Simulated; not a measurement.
Program: an electronic-structure code. Geometries: PBE0-D4/def2-TZVP. ΔE: electronic, gas phase. CCSD(T)/CBS adds triple-zeta CCSD(T) − MP2 to the extrapolated MP2 energy (def2 sets, frozen cores). Elements past krypton have def2 core potentials. For Sn outer-core shells are correlated without core-valence functions, which leaves a few kJ/mol of doubt a bond.

Consider the redistribution: `B[SiH](C)Cl` + `C=[C]([AlH2])[SnH3]` → `C[SiH]([AlH2])Cl` + `B[C](=C)[SnH3]`.

```csv
level,ΔE (kJ/mol)
SCS-MP2/def2-QZVPP,-26.8
CCSD/CBS(def2),-28.5
```

Question: What does CCSD(T)/CBS give? (Best estimate.)

Answer: Computed: -28.5 kJ/mol. The listed levels differ from it by 1.7, 0.0 kJ/mol.

Largest T1 diagnostic among the species: 0.013.

CCSD(T)/CBS has its own doubt, a few kJ/mol and more with outer-core shells, so smaller differences from it don't rank the levels.

Wall times of runs on species here: PBE0-D4/def2-TZVP vibrational analysis (2 runs), 2.7 to 3.5 min each. They ran on 2 threads of Arm Neoverse V1 or Arm Neoverse V2. Shared hosts; development build.
